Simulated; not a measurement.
Dy XXXVIII, 29 electrons, occupied as [Ar] 3d8 4s1 5s2 (not the ground configuration).

All-electron calculation, Dirac Kohn-Sham, LDA (Slater exchange, Perdew-Wang correlation), spin-unpolarised, spherical densities, point nucleus; open shells fill j = l - 1/2 first. Program: a radial shooting solver on a logarithmic mesh with Libxc functionals.

Energy parts (eV):
total: -304835.13
kinetic: 336697.12
electron-nucleus: -698620.32
Hartree: 62277.76
exchange-correlation: -5189.69

Orbitals (lengths in bohr, moments of r in powers of bohr):
| orbital | occ. | eigenvalue (eV) | <r^2> |
|---|---|---|---|
| 1s1/2 | 2 | -55336.73 | 0.0006100 |
| 2s1/2 | 2 | -10661.80 | 0.009411 |
| 2p1/2 | 2 | -10238.62 | 0.006802 |
| 2p3/2 | 4 | -9434.542 | 0.008010 |
| 3s1/2 | 2 | -3591.383 | 0.05932 |
| 3p1/2 | 2 | -3412.881 | 0.05452 |
| 3p3/2 | 4 | -3233.745 | 0.06054 |
| 3d3/2 | 4 | -2938.320 | 0.04675 |
| 3d5/2 | 4 | -2898.016 | 0.04837 |
| 4s1/2 | 1 | -1728.596 | 0.2306 |
| 4p1/2 | 0 | -1653.312 | 0.2282 |
| 4p3/2 | 0 | -1593.396 | 0.2458 |
| 4d3/2 | 0 | -1473.744 | 0.2331 |
| 4d5/2 | 0 | -1460.317 | 0.2379 |
| 5s1/2 | 2 | -1016.524 | 0.6447 |

The highest occupied level is 5s1/2 at -1016.5 eV. The configuration is held as typed, so some empty levels lie below it. Summed over all electrons, <r^2> = 2.436 bohr^2, which gives a Langevin (diamagnetic) susceptibility term of -1.93 x 10^-6 cm^3/mol.

The run behind this took 0.09 s (wall time) on one thread of Arm Neoverse V2. The host was shared with other jobs.
